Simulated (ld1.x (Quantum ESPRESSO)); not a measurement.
## Varying the TM potential for radium (Ra)

Base potential:

```json
{
  "Element": "Ra (Z = 88)",
  "Generator": "ld1.x (Quantum ESPRESSO) 7.5",
  "Type": "norm-conserving Troullier–Martins (Kleinman–Bylander form)",
  "Functional": "PBEsol",
  "Relativity": "scalar-relativistic",
  "Frozen core": "[Xe] 4f14 5d10 6s2",
  "Valence charge": "8",
  "Reference configuration": "6p6 6d0.5 7s1.5 7p0",
  "Partial waves": "6p (bound): rc 2.30 bohr; 6d (bound): rc 4.20 bohr; 7s (bound): rc 3.85 bohr",
  "Local potential": "the s channel",
  "Core correction": "Bessel-smoothed model core, default radius (core density twice the valence density)"
}
```

All-electron outer shells of the reference configuration (PBEsol, scalar-relativistic, ld1.x):

```
shell  level (eV)  outermost node (bohr)  outermost maximum (bohr)
   5d      -68.92                   0.46                      0.88
   6s      -34.76                   0.86                      1.51
   6p      -16.37                   0.98                      1.84
   7s       -3.21                   2.00                      4.10
   6d       -1.21                   1.22                      3.07
   7p       -0.96                   2.57                      5.81
```

Cutoffs, loose and tight: the cutoffs (Ry, on a coarse ladder) from which the occupation-weighted sum of valence levels, in a spherical-Bessel basis at the reference potential, stays within 10 and 1 mRy of its value at 400 Ry. They do not see the model core or the augmentation charge, which bear on the density cutoff. Test errors are all-electron minus pseudo excitation energies from the reference, over the configurations 6p6 6d0 7s2 7p0; 6p6 6d0 7s1 7p0; 6p6 6d0 7s0 7p0; 6p6 6d0 7s1 7p1; 6p6 6d1 7s1 7p0; 6p6 6d0 7s1.5 7p0; 6p6 6d0 7s0 7p1. A dash means not determined; rows that change the core or the reference have their own tests.

A true bound ghost makes a file unfit for plane-wave use even where its test errors are small: the radial tests pick states by their node count and pass the ghost by.

The default core radius of the base comes out at 1.49 bohr.

On the changes marked as counting shells twice: ld1.x takes every shell without a wave as core, so the model core holds the marked electrons as well and exchange and correlation see them twice. This cancels in the reference configuration, but the file is broken for other ones, and its errors say nothing about a proper core correction.

| change | outcome | cutoff, loose | cutoff, tight | bound ghosts | largest test error (meV) |
| --- | --- | --- | --- | --- | --- |
| base | generated | 30 Ry | 40 Ry | none | -365 |
| functional PBE | generated | 30 Ry | 40 Ry | none | -370 |
| core correction Bessel-smoothed model core inside 2.86 bohr | generated | 30 Ry | 40 Ry | none | -365 |
| wave 7s (bound): rc 3.85 bohr becomes 7s (bound): rc 5.42 bohr | generated | 30 Ry | 40 Ry | none | -408 |
| reference 6p6 6d0 7s1 7p1 (7p counted twice) | generated, misses its reference levels by 0.20 eV | 30 Ry | 40 Ry | none | +151 |
| wave 6d (bound): rc 4.20 bohr becomes 6d (bound): rc 4.88 bohr | generated | 30 Ry | 40 Ry | none | -362 |
| fully relativistic | generated | 25 Ry | 40 Ry | none | -397 |
| reference 6p6 6d0 7s0 7p0 | generated | 30 Ry | 40 Ry | none | -330 |
| wave 6p (bound): rc 2.30 bohr becomes 6p (bound): rc 1.76 bohr | generated | 35 Ry | 70 Ry | none | -365 |

(1) What comes out with this change to the base: wave 6p (bound): rc 2.30 bohr becomes 6p (bound): rc 2.14 bohr?

(2) What comes out with this change to the base: all radii but the core radius scaled by about 0.76 (s 2.94, p 1.76, d 3.20 bohr)?

(3) What comes out with this change to the base: local potential all-electron potential smoothed inside 3.55 bohr (lloc = -1)?

Results:

(1) outcome: generated; cutoff, loose: 30 Ry; cutoff, tight: 45 Ry; bound ghosts: none; largest test error (meV): -365.

(2) outcome: generated; cutoff, loose: 35 Ry; cutoff, tight: 70 Ry; bound ghosts: none; largest test error (meV): -242.

(3) outcome: generated; cutoff, loose: 25 Ry; cutoff, tight: 40 Ry; bound ghosts: s; largest test error (meV): +33.

Cost: 12 timed runs behind this took 1.6 to 2.4 s of wall time each (median 1.7 s), on one thread (processor not recorded).
